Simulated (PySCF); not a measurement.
Input for PySCF:
```python
from pyscf import gto, scf
from pyscf.prop import polarizability

mol = gto.Mole()
mol.atom = '''
    Ge    1.203387    0.578561    0.041665
    C    -0.524045    0.319197   -0.874444
    B    -1.426087   -0.696090   -0.033693
    O    -1.365525   -2.033963   -0.217255
    O    -2.249911   -0.278779    0.953439
    H     2.075172    1.529831   -0.725965
    H     1.032820    1.147990    1.414682
    H     1.964866   -0.701783    0.180898
    H    -0.319791   -0.049636   -1.881063
    H    -0.997935    1.296232   -0.983379
    H    -0.776757   -2.334869   -0.907007
    H    -2.288550    0.665490    1.094208
'''
mol.basis = '6-31g'
mol.charge = 0
mol.spin = 0
mol.verbose = 4
mol.build()

mf = scf.RHF(mol)
mf.kernel()
alpha = mf.Polarizability().polarizability()[2, 2]
print('alpha_zz =', alpha)
```

### Question
What does this run give for the HOMO-LUMO gap, nuclear repulsion energy, total energy, Mulliken (on the basis functions themselves) charges in atom order, polarisability along z, dipole moment?

### Answer

| Quantity | Value |
|---|---|
| HOMO-LUMO gap | 15.24 eV |
| nuclear repulsion energy | 331.8638 Eh |
| total energy | -2291.3815 Eh |
| Mulliken (on the basis functions themselves) charges in atom order | Ge1 0.72, C2 -0.99, B3 1.03, O4 -0.76, O5 -0.76, H6 -0.15, H7 -0.15, H8 -0.15, H9 0.19, H10 0.19, H11 0.42, H12 0.42 |
| polarisability along z | 42.4 bohr³ |
| dipole moment | 3.72 D |
